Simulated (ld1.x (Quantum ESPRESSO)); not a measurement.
**Pseudopotential generation for Pu: TM semilocal, LDA (PZ), scalar-relativistic.**

```
Element                 : Pu (Z = 94)
Generator               : ld1.x (Quantum ESPRESSO) 7.5
Type                    : norm-conserving Troullier–Martins (semilocal form)
Functional              : LDA (PZ)
Relativity              : scalar-relativistic
Frozen core             : [Xe] 4f14 5d10
Valence charge          : 16
Reference configuration : 5f6 6s2 6p6 6d0 7s2 7p0
Partial waves           : 6s (bound): rc 1.50 bohr; 6d (bound, empty): rc 3.75 bohr; 5f (bound): rc 1.20 bohr; 6p (bound): rc 2.22 bohr
Local potential         : the p channel
Core correction         : a·sin(br)/r model core, default radius (core density twice the valence density)
```

Occupied shells without a wave of their own: 7s. They enter only through the test configuration that unscreens the potential, and ld1.x also counts them in the model core charge.

* Cutoffs needed: 140 Ry and 160 Ry (the cutoffs (Ry, on a coarse ladder) from which the occupation-weighted sum of valence levels, in a spherical-Bessel basis at the reference potential, stays within 10 and 1 mRy of its value at 400 Ry)
* Ghost test: no extra level below or beside the all-electron valence levels (s, d, f, p tested); the semilocal form is local in each channel, so this says nothing of the separable form that plane-wave codes build from it (spherical-Bessel basis up to 400 Ry, 20 bohr box)
* Largest excitation error: -1048 meV (all-electron minus pseudo) for 5f5 6s2 6p6 6d0 7s0 7p0, out of 7 test configurations

ld1.x takes every shell without a wave as core, so the model core holds the 7s electrons as well and exchange and correlation see them twice. This cancels in the reference configuration, but the file is broken for other ones, and its errors say nothing about a proper core correction.

Time and hardware: the calculation behind this took 2.8 s on one thread (processor not recorded).
